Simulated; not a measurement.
The numbers below are computed, except where a source is named.
The curium ion Cm43+, configuration [Kr] 4d10 4f7.

Level of theory: non-relativistic Kohn-Sham, LB94 model potential, spin-polarised, spherical densities, point nucleus; open shells are filled with parallel spins first (spin-orbit coupling, left out, can overturn this in heavy ions); relativity is left out, which matters for an element this heavy (a radial shooting solver on a logarithmic mesh with Libxc functionals).

Energy parts (Ry):
kinetic: 54653.6105
electron-nucleus: -122436.4297
Hartree: 13960.6314
(The LB94 potential has no energy functional, so no total or exchange-correlation energy is given.)

Orbitals (lengths in bohr, moments of r in powers of bohr):
orbital  occ.  eigenvalue (Ry)       <r^4>      <r>
1s down     1        -8213.796   2.751e-07  0.01574
1s up       1        -8213.795   2.751e-07  0.01574
2s down     1        -1544.751  0.00004265  0.06572
2s up       1        -1544.707  0.00004265  0.06572
2p down     3        -1501.526  0.00002634  0.05537
2p up       3        -1501.494  0.00002634  0.05537
3s up       1        -488.9509    0.001317   0.1622
3s down     1        -488.6349    0.001310   0.1620
3p up       3        -467.6950    0.001133   0.1536
3p down     3        -467.4444    0.001127   0.1534
3d up       5        -427.9670   0.0007131   0.1328
3d down     5        -427.8575   0.0007089   0.1326
4s up       1        -209.2136     0.02091   0.3309
4s down     1        -208.2164     0.02107   0.3315
4p up       3        -199.2214     0.02069   0.3275
4p down     3        -198.2079     0.02085   0.3282
4d up       5        -180.8091     0.01941   0.3171
4d down     5        -179.7611     0.01960   0.3178
4f up       7        -156.2627     0.01486   0.2908
4f down     0        -155.2499     0.01498   0.2910

The highest occupied level is 4f up at -2126.1 eV. The electron density at the nucleus is 6.391e+05 e/bohr^3. Spin moment in Bohr magnetons: 7.

Time and hardware: the calculation behind this took 0.21 s (wall time) on one thread (processor not recorded).
